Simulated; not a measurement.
Gas-phase electronic energies from the program, PBE0-D4/def2-TZVP geometries. CCSD(T)/CBS is the MP2 limit (def2-TZVPP, def2-QZVPP) plus CCSD(T) − MP2 in def2-TZVPP, frozen cores. DFT in def2-TZVPP. Each species was taken in one conformer, which may not be the lowest.

Reaction (cleavage of the Si–B bond): `FC1=CB1[SiH3]` + `OCF` → `FCO[SiH3]` + `FC1=CB1`

`FC1=CB1[SiH3]`:

Cartesian coordinates in Å:
```
F -0.199 2.090 -2.112
C 0.236 1.178 -1.279
C 1.374 0.589 -0.927
B 0.120 0.166 -0.230
Si -0.811 -0.937 1.137
H 2.437 0.552 -1.120
H -2.208 -1.246 0.732
H -0.096 -2.218 1.384
H -0.853 -0.173 2.415
```

`OCF`:

```xyz
6

O     0.491   -0.488   -0.831
C    -0.085   -0.050    0.332
F    -1.384    0.366    0.117
H     0.651    0.264   -1.410
H     0.442    0.804    0.774
H    -0.115   -0.896    1.019
```

`FCO[SiH3]`:

```xyz
9

F     0.882   -1.665   -0.593
C     1.068   -0.732    0.404
O    -0.127   -0.169    0.764
Si   -1.066    0.744   -0.255
H     1.484   -1.253    1.270
H     1.770    0.013    0.010
H    -0.184    1.625   -1.068
H    -1.947    1.545    0.624
H    -1.880   -0.108   -1.155
```

`FC1=CB1`:

```xyz
6

F     1.717   -0.094    1.113
C     0.587    0.020    0.460
C     0.021   -0.444   -0.656
B    -0.764    0.495    0.191
H     0.190   -1.087   -1.508
H    -1.751    1.110    0.400
```

```
             level  ΔE (kJ/mol)  difference from CCSD(T)/CBS
            PBE-D4        -62.5                         19.4
           BLYP-D4        -79.8                          2.1
           PBE0-D4        -68.0                         13.9
        r2SCANh-D4        -79.0                          2.9
      CAM-B3LYP-D4        -88.1                         -6.2
           ωB97X-V        -81.5                          0.4
           ωB97M-V        -85.1                         -3.2
            B2PLYP        -85.7                         -3.8
            revPBE        -60.0                         21.9
              BLYP        -78.5                          3.4
           r2SCANh        -79.1                          2.8
RPA@PBE/def2-TZVPP        -80.5                          1.4
       HF/def2-SVP        -88.3                         -6.4
      MP2/def2-SVP        -75.0                          6.9
      HF/CBS(def2)       -103.5                        -21.6
     MP2/CBS(def2)        -87.9                         -6.0
       CCSD(T)/CBS        -81.9                            0
```

Largest T1 diagnostic among the species: 0.013.

At CCSD(T), def2-SVP lies +12.5 kJ/mol from the extrapolated value and def2-TZVPP +1.9 kJ/mol. From BLYP to BHLYP (50 % exact exchange), in def2-TZVPP and without D4, ΔE moves by −13.1 kJ/mol. In def2-TZVPP, CCSD(T) changes the Hartree–Fock value by +21.2 kJ/mol (the triples alone add +2.9 kJ/mol) and MP2 changes it by +15.1 kJ/mol.

CCSD(T)/CBS has its own doubt, a few kJ/mol and more with outer-core shells, so smaller differences from it don't rank the levels.

Wall times of runs on species here (6 to 9 atoms): BLYP-D4/def2-TZVPP single point (4 runs), 0.55 to 2.9 s each; PBE0-D4/def2-TZVPP single point (4 runs), 0.7 to 3.8 s each; B3LYP-D4/def2-TZVPP single point (4 runs), 0.85 to 6 s each; B97M-V/def2-TZVPP single point (4 runs), 1.6 to 12 s each; MP2/def2-QZVPP single point (4 runs), 3.1 to 25 s each; PBE0-D4/def2-TZVP vibrational analysis (4 runs), 20 s to 2.9 min each. They ran on 2 threads of AMD EPYC 9R45 or Arm Neoverse V1 (where recorded). Some hosts were shared, and the program was a development build.
